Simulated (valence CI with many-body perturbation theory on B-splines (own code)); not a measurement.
From CI to CI+MBPT in Bh83+

Calculated by configuration interaction combined with many-body perturbation theory (CI+MBPT): six valence electrons over a frozen Dirac-Fock core [Ar], radial functions for each j: 7 s, 7 p, 8 d, 6 f, 4 g, 1 h, with the one-electron correlation potential Σ1 (screened to all orders), the two-electron term Σ2, the three-electron term Σ3, Breit, model QED; selected single and double excitations, second order for the rest, scaled by the run's own slope (own B-spline code, finite nucleus).

The last digits are not significant, and no measured levels were compared; by estimate large intervals hold to a few tenths of a per cent, small ones and those within an open d or f shell to about a per cent. Among the levels kept, up to 360 cm⁻¹ of a level comes from second order outside the variational space, and about a tenth of that is noise between levels of different J, which matters for small intervals. The list stops below the first excitations out of the core. Only levels of the ground parity were solved; by the run's estimate the other parity begins above the list, which can be wrong where configurations are misplaced.

Each rung adds one term. CI alone is the Dirac-Coulomb CI over the frozen core; QED comes last and gives the full result, which names the levels. Energies are above (3d3/2^4 3d5/2^2) J=4 on the same rung, in eV.

Levels are named by their leading jj configuration (3d3/2^4 stands for four electrons in 3d with j = 3/2), which in mixed levels can hold well under half, so a name can repeat and another be missing. Letters in brackets count levels of one name in rising energy.

```tsv
Level	CI alone	Σ1	Σ2	Σ3	Breit	QED	Full
(3d3/2^4 3d5/2^2) J=2	12.75	+0.003	-0.473	-0.123	+2.622	-0.002	14.78
(3d3/2^4 3d5/2^2) J=0	44.89	+0.013	-0.941	-0.123	+5.876	-0.001	49.72
(3d3/2^3 3d5/2^3) J=4	391.31	+0.877	+1.493	+0.124	-6.723	+0.882	387.96
(3d3/2^3 3d5/2^3) J=3 [a]	390.80	+0.879	+1.363	+0.143	-4.853	+0.881	389.21
(3d3/2^3 3d5/2^3) J=6	406.71	+0.880	+1.649	-0.154	-13.475	+0.881	396.49
(3d3/2^3 3d5/2^3) J=1	398.17	+0.880	+1.063	+0.072	-2.750	+0.879	398.31
(3d3/2^3 3d5/2^3) J=5	405.58	+0.880	+1.446	+0.048	-10.475	+0.880	398.36
(3d3/2^3 3d5/2^3) J=2	416.04	+0.882	+0.797	-0.064	-5.396	+0.881	413.14
(3d3/2^3 3d5/2^3) J=3 [b]	419.27	+0.884	+0.867	+0.116	-7.036	+0.880	414.98
(3d3/2^3 3d5/2^3) J=0	431.34	+0.884	+0.405	+0.298	-5.422	+0.877	428.38
```

The middle columns are the shifts that each term adds.

Problem. How does the ionisation energy move along the ladder, and which term matters most?

Solution. CI alone 11767, + Σ1 11769, + Σ2 11783, + Σ3 11783, + Breit 11775, + QED 11775 eV. The largest step is Σ2, 14 eV. NIST lists 11780 ± 190 eV (theoretical).

Time and hardware: the calculation behind this took 2.9 min of wall time on one thread of Intel Xeon at 2.3 GHz. The host was shared, so the time is rough.
